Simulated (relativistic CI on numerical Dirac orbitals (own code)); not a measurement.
Calculated levels, Rn⁷²⁺

These numbers are calculated, not measured: Dirac-Coulomb-Breit CI, separate exchange-only KLI orbitals for each configuration, a model potential for QED, unscaled Slater integrals (own radial code, finite nucleus).

Configuration list (outside the closed core [Ne]): 3s2 3p2, 3s2 3p 3d, 3s 3p3, 3s2 3d2, 3p4, 3s 3p2 3d, 3p2 3d2, 3s 3p 3d2, 3p3 3d, 3s2 3d 4s, 3s2 3d 4p, 3s2 3p 4s, 3s 3p 3d 4s, 3p3 4s, 3s 3p 3d 4p, 3s2 3p 4p. Levels of other configurations are missing.

The lowest level is 3s2 3p2 3P_0, with 68 % of that term; Hund's rules for 3s2 3p2 give 3P with J = 0, in agreement.

```
No.      Configuration  Term  J  E (10³ cm⁻¹)    %  Lifetime (s)        jj configuration (%)
  1            3s2 3p2    3P  0           0.0   68                             3p1/2^2 (100)
  2            3s2 3p2    3P  1        5904.4  100      4.22e-10           3p1/2 3p3/2 (100)
  3            3s2 3p2    1D  2        5993.2   65      1.19e-08           3p1/2 3p3/2 (100)
  4        3s 3p3(2P°)   3P°  2        7659.9   48      2.26e-11               3s 3p3/2 (97)
  5        3s 3p3(2D°)   3D°  1        7910.2   24      4.39e-13               3s 3p3/2 (77)
  6          3s2 3p 3d   3F°  2        8051.3   74      6.18e-11            3p1/2 3d3/2 (99)
  7          3s2 3p 3d   3D°  1        8524.5   40      5.54e-14            3p1/2 3d3/2 (77)
  8          3s2 3p 3d   3P°  2        9563.0   47      1.41e-12            3p1/2 3d5/2 (98)
  9          3s2 3p 3d   3F°  3        9581.9   49      1.95e-12            3p1/2 3d5/2 (99)
 10  3s 3p2(1S)<2S> 3d    3D  1        9853.5   46      1.13e-11      3s 3p1/2^2 3d3/2 (100)
 11  3s 3p2(1S)<2S> 3d    3D  2        9929.1   30      1.17e-11       3s 3p1/2^2 3d3/2 (99)
 12  3s 3p2(1S)<2S> 3d    3D  3       11321.8   37      1.81e-12       3s 3p1/2^2 3d5/2 (99)
 13  3s 3p2(3P)<4P> 3d    3F  2       11462.1   26      1.67e-12       3s 3p1/2^2 3d5/2 (99)
 14            3s2 3p2    3P  2       11971.8   65      7.68e-11                3p3/2^2 (99)
 15            3s2 3p2    1S  0       12171.2   67      1.11e-10                3p3/2^2 (99)
 16        3s 3p3(2D°)   3D°  2       13455.3   49      5.25e-13       3s 3p1/2 3p3/2^2 (95)
 17        3s 3p3(2D°)   3D°  3       13648.2   95      7.48e-13       3s 3p1/2 3p3/2^2 (95)
 18        3s 3p3(2P°)   3P°  0       13744.1   82      4.46e-13       3s 3p1/2 3p3/2^2 (82)
 19        3s 3p3(2D°)   1D°  2       13881.4   51      2.21e-13       3s 3p1/2 3p3/2^2 (65)
 20        3s 3p3(2P°)   3P°  1       13899.0   29      2.76e-13       3s 3p1/2 3p3/2^2 (76)
 21        3s 3p3(2P°)   3P°  1       14025.7   31      8.09e-14       3s 3p1/2 3p3/2^2 (98)
 22          3s2 3p 3d   3F°  3       14327.3   47      1.24e-13            3p3/2 3d3/2 (95)
 23          3s2 3p 3d   3P°  1       14406.1   42      6.36e-14            3p3/2 3d3/2 (77)
 24          3s2 3p 3d   3P°  0       14412.3   82      7.93e-14            3p3/2 3d3/2 (82)
 25          3s2 3p 3d   3D°  2       14413.5   35      5.10e-14            3p3/2 3d3/2 (62)
 26          3s2 3p 3d   3F°  4       15401.4   99      2.18e-10            3p3/2 3d5/2 (99)
 27  3s 3p2(3P)<4P> 3d    5F  2       15473.8   32      1.54e-12   3s 3p1/2 3p3/2 3d3/2 (81)
 28          3s2 3p 3d   3P°  2       15505.9   43      2.15e-12            3p3/2 3d5/2 (98)
 29  3s 3p2(3P)<4P> 3d    5D  0       15524.8   76      7.07e-12   3s 3p1/2 3p3/2 3d3/2 (96)
 30  3s 3p2(3P)<4P> 3d    5D  1       15549.5   49      4.24e-12  3s 3p1/2 3p3/2 3d3/2 (100)
 31  3s 3p2(3P)<4P> 3d    5F  3       15609.1   41      3.82e-12   3s 3p1/2 3p3/2 3d3/2 (99)
 32          3s2 3p 3d   3D°  3       15710.6   64      8.12e-13            3p3/2 3d5/2 (97)
 33                3p4    3P  2       15715.1   35      2.48e-13                3p3/2^2 (53)
 34  3s 3p2(1D)<2D> 3d    3G  4       15783.8   32      1.54e-11   3s 3p1/2 3p3/2 3d3/2 (97)
 35          3s2 3p 3d   1P°  1       15818.2   62      1.12e-12            3p3/2 3d5/2 (98)
 36                3p4    1S  0       15861.3   43      2.10e-13                3p3/2^2 (66)
 37  3s 3p2(3P)<2P> 3d    3F  2       15913.5   53      2.18e-13   3s 3p1/2 3p3/2 3d3/2 (86)
 38  3s 3p2(3P)<4P> 3d    3D  3       15995.2   32      1.15e-13   3s 3p1/2 3p3/2 3d3/2 (98)
 39  3s 3p2(1D)<2D> 3d    3P  1       16041.7   28      1.07e-13   3s 3p1/2 3p3/2 3d3/2 (98)
 40  3s 3p2(1D)<2D> 3d    3G  3       16079.0   40      1.02e-13   3s 3p1/2 3p3/2 3d3/2 (99)
 41  3s 3p2(1D)<2D> 3d    3D  2       16086.2   27      7.11e-14   3s 3p1/2 3p3/2 3d3/2 (83)
 42  3s 3p2(3P)<2P> 3d    3D  1       16089.9   47      9.01e-14   3s 3p1/2 3p3/2 3d3/2 (99)
 43  3s 3p2(3P)<2P> 3d    3F  2       16347.5   27      5.64e-14   3s 3p1/2 3p3/2 3d3/2 (65)
 44  3s 3p2(1D)<2D> 3d    3D  1       16365.5   41      5.12e-14   3s 3p1/2 3p3/2 3d3/2 (98)
 45  3s 3p2(1D)<2D> 3d    3P  0       16395.2   42      6.70e-14   3s 3p1/2 3p3/2 3d3/2 (45)
```

Energies count from the lowest computed level; ° marks odd parity; lifetimes are radiative, by E1, M1, E2, M2 decay to levels of this space only. Percentages are summed over parent terms; the parents shown are those of the largest component, closed shells are left out there, and <> holds an intermediate term. Filled j subshells are mostly left out of the jj labels.

The mean weight of the leading LS term, summed over parents, in these 45 levels is 50 %, and that of the leading jj configuration (from the same eigenvectors) 89 %, so jj coupling describes them better and the LS labels are nominal.

At this charge energies of transitions that change n are usually good to better than 1 %, and those within a shell (Δn = 0) to a few per cent.

LS names give the leading component of a level, which can be under half, so a name can repeat, a term be missing and a line seem to break the LS rules.

Run time: the calculation behind this needed 1.1 s on one thread (processor not recorded).
